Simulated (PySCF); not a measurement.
# NaAt: frontier orbitals

r²SCAN at R = 2.824 Å; Na aug-cc-pVDZ, At aug-cc-pVDZ-PP with ECP60; scalar-relativistic core potentials (PySCF 2.14). State: ¹Σ⁺ (singlet), closed shell. Only the outer orbitals are listed, counted within each symmetry, core potentials removing the inner ones.

```csv
orbital,occ.,ε (eV),on Na (%),main shells (%)
3π,2,-30.98,100,100 Na p
3π,2,-30.98,100,100 Na p
6σ,2,-30.94,100,100 Na p
7σ,2,-17.41,1,99 At s
8σ,2,-5.52,12,"88 At p, 9 Na s"
4π,2,-4.88,3,97 At p
4π,2,-4.88,3,97 At p
9σ,0,-1.76,92,"74 Na s, 17 Na p"
5π,0,-0.05,105,103 Na p
5π,0,-0.05,105,103 Na p
```

Which are the highest filled and the lowest empty level, where do they sit, and how wide is the gap?

Highest filled 4π at -4.88 eV (in %: 97 At p); lowest empty 9σ at -1.76 eV (in %: 74 Na s, 17 Na p); the gap at r²SCAN is 3.12 eV.

```
bond order (Mayer)                               : 0.68
⟨S²⟩                                             : 0.000
charge on Na (Mulliken, basis-dependent)         : 0.62
charge on Na (Löwdin, basis-dependent)           : 0.41
dipole moment (positive dipole means Na(−)At(+)) : -9.09 D
```

Shares are Mulliken populations and can fall outside 0 to 100 %.

Spin–orbit coupling is left out, which matters for elements this heavy, above all for dissociation energies.
